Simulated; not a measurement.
Reaction (hydrogenolysis of a Ge–N bond): `N[SiH2][CH2][GeH2][NH2]` + H₂ → `N[SiH2][CH2][GeH3]` + NH₃

Calculated with an electronic-structure code (gas phase, PBE0-D4/def2-TZVP geometries, no zero-point term in ΔE). CCSD(T)/CBS is the MP2 limit (def2-TZVPP, def2-QZVPP) plus CCSD(T) − MP2 in def2-TZVPP, frozen cores. This one scheme is used for every species. DFT in def2-TZVPP. For Ge outer-core shells are correlated without core-valence functions, which leaves a few kJ/mol of doubt a bond. Scalar relativity is left out up to krypton. Each species was taken in one conformer, which may not be the lowest.

`N[SiH2][CH2][GeH2][NH2]`:

```xyz
15

N     1.790   -0.726    0.199
Si    1.328    0.611   -0.803
C    -0.289    1.299   -0.190
Ge   -1.707   -0.036   -0.024
N    -1.168   -1.212    1.287
H     1.911   -0.553    1.187
H     2.533   -1.323   -0.133
H     1.191    0.064   -2.180
H     2.340    1.711   -0.860
H    -0.151    1.761    0.793
H    -0.619    2.087   -0.874
H    -1.948   -0.687   -1.411
H    -3.031    0.591    0.457
H    -0.314   -1.687    1.015
H    -1.865   -1.901    1.536
```

H₂:

```xyz
2

H     0.144    0.192    0.286
H    -0.144   -0.192   -0.286
```

`N[SiH2][CH2][GeH3]`:

Cartesian coordinates in Å:
```
N -1.404 0.868 -1.253
Si 0.296 0.629 -1.201
C 1.015 0.232 0.481
Ge 0.045 -1.187 1.417
H -2.042 0.090 -1.226
H -1.829 1.704 -0.888
H 0.600 -0.515 -2.102
H 0.932 1.873 -1.714
H 1.013 1.120 1.120
H 2.057 -0.080 0.362
H -0.248 -2.354 0.453
H 0.862 -1.728 2.604
H -1.297 -0.653 1.948
```

NH₃:

```xyz
4

N    -0.151    0.235    0.041
H     0.009   -0.265    0.907
H    -0.616   -0.406   -0.590
H     0.758    0.437   -0.357
```

Task: Is it downhill or uphill in electronic energy at CCSD(T)/CBS, and by how much? (Best estimate.)

Result: The calculation gave: Downhill: ΔE = -2.2 kcal/mol.

Task: What do these levels give: ωB97X-V, B2PLYP, PBE, r2SCAN, PBE0, HF/def2-TZVPP, MP2/def2-TZVPP, CCSD/def2-TZVPP, HF/def2-QZVPP, SCS-MP2/def2-QZVPP, HF/CBS(def2), CCSD/CBS(def2)? (An estimate is asked.)

Result: Computed: ωB97X-V -2.5, B2PLYP -3.1, PBE -4.0, r2SCAN -2.5, PBE0 -4.5, HF/def2-TZVPP -6.5, MP2/def2-TZVPP -0.2, CCSD/def2-TZVPP -2.9, HF/def2-QZVPP -6.8, SCS-MP2/def2-QZVPP -1.6, HF/CBS(def2) -6.8, CCSD/CBS(def2) -3.3 kcal/mol.

Largest T1 diagnostic among the species: 0.011.

In def2-TZVPP, CCSD(T) changes the Hartree–Fock value by +4.8 kcal/mol (the triples alone add +1.1 kcal/mol) and MP2 changes it by +6.3 kcal/mol. The D4 term adds +2.6 kcal/mol with B3LYP and +1.4 kcal/mol with PBE0; it sums over pairs of atoms, weighted by their polarisabilities, and B3LYP, whose exchange is more repulsive, gets the larger term.

B3LYP here is the variant with VWN-RPA as its local correlation; programs differ in this.

Wall-clock times of runs on species here (2 to 15 atoms): PBE0-D4/def2-TZVPP single point (4 runs), 0.05 to 5.5 s each on 2 to 4 threads, plus one NVIDIA H100 GPU for one of the runs; wB97X-V/def2-TZVPP single point (4 runs), 0.15 to 8.5 s each on 2 to 4 threads, plus one NVIDIA H100 GPU for one of the runs; PBE0-D4/def2-TZVP vibrational analysis (2 runs), 0.15 to 7.5 s each on 2 threads; CCSD(T)/def2-QZVPP single point (2 runs), 0.15 to 10 s each on 2 threads; PBE0-D4/def2-TZVP relaxation (4 runs), 0.15 to 55 s each on 2 to 4 threads, plus one NVIDIA H100 GPU for one of the runs; MP2/def2-QZVPP single point (2 runs), 8 to 34 s each on 2 to 4 threads, plus one NVIDIA H100 GPU for one of the runs. They ran on AMD EPYC 7R13 or Arm Neoverse V2 (where recorded). Some hosts and some GPUs were shared, and the program was a development build.
